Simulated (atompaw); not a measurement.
**Logarithmic derivatives: rubidium, PAW (atompaw)**

Rb, PAW, made with atompaw 4.2.0.5 (PBE, scalar-relativistic). Core [Ar] 3d10, reference 4s2 4p6 5s1 5p0. Waves: 4s (bound): rc 2.10 bohr; 5s (bound): rc 2.10 bohr; 4p (bound): rc 2.60 bohr; 5p (bound, empty): rc 2.60 bohr; 4d channel at 0.25 Ry: rc 2.60 bohr; 4d channel at 1.5 Ry: rc 2.60 bohr. Local part: troulliermartins scheme with l = 3 at -0.5 Ry, radius 1.85 bohr. Core correction: smooth core density matched at 1.42 bohr. Augmentation charge: besselshape compensation charge, radius 2.20 bohr; PAW radius 2.60 bohr; waves and projectors: custom polynom2 7 10 vanderbiltortho.

The phase is arctan(r·u′/u) with u = r·R(r), unwrapped; energies in Ry, scanned from -4 to 5 Ry. A pole is an energy at which the radial function vanishes at the test radius. The pseudo phase is shifted by a multiple of π to meet the all-electron one at the reference energy, and phase errors are pseudo minus all-electron; the curves can meet again beyond the range given. Levels narrower than the energy grid can be missing from the lists of poles.

| channel | radius (bohr) | reference energy (Ry) | poles, all-electron | poles, pseudo | unbroken range about the reference energy with phases within 0.05 rad | phase error 1 Ry above the reference energy (rad) |
| --- | --- | --- | --- | --- | --- | --- |
| s | 2.61 | -0.16 | -2.11, 4.70 | -2.11, 4.65 | the whole range | -0.000 |
| p | 2.61 | -0.06 | -0.71 | -0.71, 4.28 | below 1.8 | -0.002 |
| d | 2.61 | 0.25 | 1.56 | 1.56 | the whole range | -0.000 |

Phases in the p channel:

```tsv
E (Ry)	all-electron	pseudo
-4.00	1.352	1.352
-3.76	1.342	1.342
-3.52	1.330	1.330
-3.28	1.316	1.316
-3.04	1.298	1.298
-2.80	1.276	1.276
-2.56	1.246	1.246
-2.32	1.204	1.203
-2.08	1.135	1.135
-1.84	1.005	1.004
-1.60	0.663	0.662
-1.36	-0.438	-0.439
-1.12	-1.246	-1.246
-0.88	-1.488	-1.488
-0.64	-1.597	-1.597
-0.40	-1.663	-1.663
-0.16	-1.712	-1.712
0.08	-1.755	-1.755
0.32	-1.796	-1.796
0.56	-1.839	-1.840
0.80	-1.890	-1.891
1.04	-1.952	-1.954
1.28	-2.034	-2.041
1.52	-2.152	-2.169
1.76	-2.336	-2.378
2.00	-2.638	-2.745
2.24	-3.103	-3.306
2.48	-3.610	-3.829
2.72	-3.972	-4.150
2.96	-4.191	-4.335
3.20	-4.327	-4.451
3.44	-4.417	-4.532
3.68	-4.481	-4.594
3.92	-4.529	-4.645
4.16	-4.566	-4.691
4.40	-4.596	-4.736
4.64	-4.621	-4.786
4.88	-4.642	-4.847
```

The atompaw run behind this took 4.7 s of wall time on one thread (processor not recorded).
